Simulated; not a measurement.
A set of 12 reactions (hydrogenolysis), with CCSD(T)/CBS values in kJ/mol:

```json
{"reaction": "`[SiH3][GeH2][CH2]S` + H₂ → `[SiH3][GeH3]` + CH₃SH", "ΔE": "-31.6"}
{"reaction": "`FC(F)(F)[SiH3]` + H₂ → `FC(F)[SiH3]` + H–F", "ΔE": "-46.1"}
{"reaction": "`BC(Cl)CC` + H₂ → `CCCCl` + BH₃", "ΔE": "-0.1"}
{"reaction": "`O[SiH2]C#C[SiH3]` + H₂ → `C#C[SiH2]O` + SiH₄", "ΔE": "15.8"}
{"reaction": "`NC1(N)N[SiH2]1` + H₂ → `NC1N[SiH2]1` + NH₃", "ΔE": "-70.2"}
{"reaction": "`[SiH3][CH2][AlH][SiH2]Cl` + H₂ → `[AlH2][SiH2]Cl` + `C[SiH3]`", "ΔE": "-3.7"}
{"reaction": "`NC(N)=CO` + H₂ → `C=C(N)N` + H₂O", "ΔE": "-120.4"}
{"reaction": "`C/C(N)=C\\[SiH3]` + H₂ → `N/C=C/[SiH3]` + CH₄", "ΔE": "-56.1"}
{"reaction": "`B[CH]([GeH3])Br` + H₂ → `B[CH2][GeH3]` + HBr", "ΔE": "-80.2"}
{"reaction": "`C[S][Zn][Cl]` + H₂ → `C[S][ZnH]` + HCl", "ΔE": "120.7"}
{"reaction": "`[SiH3][SiH]1BN1` + H₂ → `B1N[SiH2]1` + SiH₄", "ΔE": "-15.7"}
{"reaction": "`NC(=O)N[SiH3]` + H₂ → `O=CN[SiH3]` + NH₃", "ΔE": "-15.2"}
```

Gas-phase electronic energies from the program, PBE0-D4/def2-TZVP geometries. CBS: MP2 limit from def2 TZ/QZ plus the TZ coupled-cluster correction, frozen cores. This one scheme is used for every species. Double bonds are as drawn, so ΔE can hold a change between cis and trans. Functionals use def2-TZVPP. B3LYP here is the variant with VWN-RPA as its local correlation; programs differ in this. For Br, Ge outer-core shells are correlated without core-valence functions, which leaves a few kJ/mol of doubt a bond. Scalar relativity is left out up to krypton. One conformer a species, not always the lowest. Close contacts that the SMILES don't draw, and that count in the energies: Cl···B 2.13 Å in `BC(Cl)CC`; Cl···Al 2.50 Å in `[SiH3][CH2][AlH][SiH2]Cl`.

Question: Give the mean, mean absolute and largest difference (level minus CCSD(T)/CBS, kJ/mol) for: r2SCAN-D4, PBE0-D4, ωB97X-V, B3LYP, HF/def2-TZVPP, MP2/def2-TZVPP, SCS-MP2/def2-TZVPP, CCSD/def2-TZVPP, CCSD(T)/def2-TZVPP, HF/def2-QZVPP, SCS-MP2/def2-QZVPP, HF/CBS(def2), MP2/CBS(def2), CCSD/CBS(def2). (An estimate is asked.)

Answer: Computed: 
```json
{"level": "r2SCAN-D4", "mean": "5.2", "mean absolute": "7.2", "largest": "21.0"}
{"level": "PBE0-D4", "mean": "1.8", "mean absolute": "5.4", "largest": "-10.4"}
{"level": "ωB97X-V", "mean": "-0.7", "mean absolute": "6.5", "largest": "14.8"}
{"level": "B3LYP", "mean": "-9.9", "mean absolute": "11.6", "largest": "-25.1"}
{"level": "HF/def2-TZVPP", "mean": "-23.1", "mean absolute": "23.8", "largest": "-56.7"}
{"level": "MP2/def2-TZVPP", "mean": "2.7", "mean absolute": "4.1", "largest": "7.0"}
{"level": "SCS-MP2/def2-TZVPP", "mean": "-2.8", "mean absolute": "3.2", "largest": "-9.5"}
{"level": "CCSD/def2-TZVPP", "mean": "-6.9", "mean absolute": "7.2", "largest": "-13.3"}
{"level": "CCSD(T)/def2-TZVPP", "mean": "-1.7", "mean absolute": "3.1", "largest": "-12.5"}
{"level": "HF/def2-QZVPP", "mean": "-23.2", "mean absolute": "24.1", "largest": "-57.0"}
{"level": "SCS-MP2/def2-QZVPP", "mean": "-2.1", "mean absolute": "2.5", "largest": "-7.8"}
{"level": "HF/CBS(def2)", "mean": "-23.2", "mean absolute": "24.2", "largest": "-57.1"}
{"level": "MP2/CBS(def2)", "mean": "4.4", "mean absolute": "5.5", "largest": "9.4"}
{"level": "CCSD/CBS(def2)", "mean": "-5.3", "mean absolute": "5.3", "largest": "-10.2"}
```

The largest T1 diagnostic in the set is 0.015, for `O=CN[SiH3]` (customary mark 0.02).

CCSD(T)/CBS is a level of theory with its own doubt, and the functionals carry their triple-zeta basis error, so these figures describe this set and don't rank the functionals.

Wall times of runs on species here (2 to 14 atoms): PBE0-D4/def2-TZVPP single point (35 runs), 0.05 to 6.5 s each; r2SCAN-D4/def2-TZVPP single point (35 runs), 0.2 to 9.5 s each; wB97X-V/def2-TZVPP single point (35 runs), 0.15 to 16 s each; PBE0-D4/def2-TZVP relaxation (35 runs), 0.15 to 87 s each; CCSD(T)/def2-TZVPP single point (33 runs), 0.1 s to 17 min each; PBE0-D4/def2-TZVP vibrational analysis (31 runs), 0.15 s to 4.8 min each. They ran on 2 to 4 threads of various AMD EPYC, Arm Neoverse and Intel Xeon processors (where recorded). Some hosts were shared, and the program was a development build.
